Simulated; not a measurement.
Reaction (substitution at a C–C bond): `BN(C)CC` + `OB(Br)Br` → `COB(Br)Br` + `BN(C)C`

Gas-phase electronic energies from the program, PBE0-D4/def2-TZVP geometries. CCSD(T)/CBS is the MP2 limit (def2-TZVPP, def2-QZVPP) plus CCSD(T) − MP2 in def2-TZVPP, frozen cores. DFT in def2-TZVPP. B3LYP here is the variant with VWN-RPA as its local correlation; programs differ in this. For Br outer-core shells are correlated without core-valence functions, which leaves a few kJ/mol of doubt a bond. Scalar relativity is left out up to krypton. One conformer a species, not always the lowest.

```csv
level,ΔE (kcal/mol)
revPBE-D4,11.6
BHLYP-D4,10.3
CAM-B3LYP-D4,10.4
B3LYP,9.8
CCSD(T)/def2-SVP,11.4
MP2/def2-TZVPP,12.7
MP2/def2-QZVPP,12.8
SCS-MP2/def2-QZVPP,11.6
```

(1) What does CCSD(T)/CBS give? (An estimate is asked.)

Largest T1 diagnostic among the species: 0.012.

Answers

(1) Computed: +12.1 kcal/mol. The listed levels differ from it by -0.5, -1.8, -1.7, -2.3, -0.7, 0.6, 0.7, -0.5 kcal/mol.

In def2-TZVPP, CCSD(T) changes the Hartree–Fock value by +2.6 kcal/mol (the triples alone add +0.1 kcal/mol) and MP2 changes it by +3.5 kcal/mol. From BLYP to BHLYP (50 % exact exchange), in def2-TZVPP and without D4, ΔE moves by +1.1 kcal/mol. Leaving LDA and LC-ωPBE aside and taking each functional with its dispersion term where it has one, the values, not all of them listed here, spread over 2.9 kcal/mol, from BLYP-D4 to PBE-QIDH. LDA lies +1.4 kcal/mol from PBE without D4.

CCSD(T)/CBS has its own doubt, a few kJ/mol and more with outer-core shells, so smaller differences from it don't rank the levels.

Wall-clock times of runs on species here (5 to 15 atoms): BLYP-D4/def2-TZVPP single point (4 runs), 1.6 to 6.5 s each on 2 to 4 threads; PBE0-D4/def2-TZVPP single point (4 runs), 2.5 to 10 s each on 2 to 4 threads; LC-wPBE/def2-TZVPP single point, 9.5 s on 4 threads; PBE0-D4/def2-TZVP vibrational analysis (4 runs), 85 s to 17 min each on 2 to 4 threads. The processor was Intel Xeon at 2.5 GHz (where recorded). Some hosts were shared, so the times are rough. The program was a development build.
